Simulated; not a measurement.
Input (CCSD(T)/aug-cc-pVDZ):

Input:
```yaml
crystal:
  periodic: [false, false, false]
  atoms:
    - {symbol: N, position_ang: [-1.15644893, 0.10559007, 0.10949204]}
    - {symbol: C, position_ang: [0.14327585, 0.27480002, -0.02643780]}
    - {symbol: O, position_ang: [1.03921952, -0.59683604, -0.07594837]}
    - {symbol: H, position_ang: [-1.57929984, 1.03526068, 0.10968394]}
    - {symbol: H, position_ang: [0.50103112, 1.35149704, -0.10991451]}
basis:
  gaussian:
    orbitals: aug-cc-pVDZ
total_charge: -1
magnetization: {spin_polarized: false}
correlation: {method: ccsd_t, electrons: outside_noble_gas}
output: {forces: true}
```

Output:

```
WARN dft: RAYON_NUM_THREADS=1 ignored (pool sized by the plan → 1); use --threads N
Functional definition: HF
integrals: 0.09 GiB planned
855 factors; integrals over basis functions are off by at most 7.6e-4 eV
mean field: 0.19 GiB planned
mean field evaluation 1: about -4579.4581 eV, gradient 2.8e1 eV
mean field evaluation 2: about -4579.4597 eV, gradient 2.8e1 eV
mean field evaluation 4: about -4581.3362 eV, gradient 3.0e0 eV
mean field evaluation 8: about -4581.3683 eV, gradient 5.0e-4 eV
mean field evaluation 16: about -4581.3658 eV, gradient 1.9e-1 eV
mean field -4581.36830254 eV, -168.3621797555 hartree, gradient 1.2e-6 eV, S^2 0.000000; 0 other end points of the search recorded, 0 dependent functions left out
3 core orbitals not correlated
reference -4581.36830254 eV, -168.3621797555 hartree; 9, 9 occupied and 75, 75 virtual orbitals, 855 factors
densities: 0.40 GiB planned
second order -14.34309311 eV of doubles, -0.00000000 eV of singles
coupled cluster: 0.29 GiB planned
cycle   1  -14.07511177 eV  change    2.7e-1 eV  update   1.2e-1
cycle   2  -14.49191348 eV  change   -4.2e-1 eV  update   3.9e-2
cycle   3  -14.61021910 eV  change   -1.2e-1 eV  update   2.3e-2
cycle   4  -14.61510356 eV  change   -4.9e-3 eV  update   7.8e-3
cycle   5  -14.60709637 eV  change    8.0e-3 eV  update   4.4e-3
cycle   6  -14.60710816 eV  change   -1.2e-5 eV  update   1.9e-3
cycle   7  -14.60785044 eV  change   -7.4e-4 eV  update   1.0e-3
cycle   8  -14.60757848 eV  change    2.7e-4 eV  update   5.0e-4
cycle   9  -14.60742698 eV  change    1.5e-4 eV  update   2.0e-4
cycle  10  -14.60763402 eV  change   -2.1e-4 eV  update   9.4e-5
cycle  11  -14.60756092 eV  change    7.3e-5 eV  update   3.9e-5
cycle  12  -14.60753322 eV  change    2.8e-5 eV  update   1.4e-5
cycle  13  -14.60754173 eV  change   -8.5e-6 eV  update   7.0e-6
cycle  14  -14.60753720 eV  change    4.5e-6 eV  update   3.2e-6
perturbative correction -0.60469412 eV, -0.0222220991 hartree
the calculation of the forces begins
Total energy: -4596.58053387 eV, -168.9212189454 hartree
Atom 0 at    -1.156449     0.105590     0.109492 Å, force    -1.136524    -0.565205     0.137519 eV/Å
Atom 1 at     0.143276     0.274800    -0.026438 Å, force     0.267098     1.021917    -0.072074 eV/Å
Atom 2 at     1.039220    -0.596836    -0.075948 Å, force     0.964996    -0.996435    -0.050750 eV/Å
Atom 3 at    -1.579300     1.035261     0.109684 Å, force    -0.126288     0.358946    -0.003578 eV/Å
Atom 4 at     0.501031     1.351497    -0.109915 Å, force     0.030719     0.180778    -0.011117 eV/Å
Dipole moment:     0.006176     0.548467    -0.025134 e Å
```
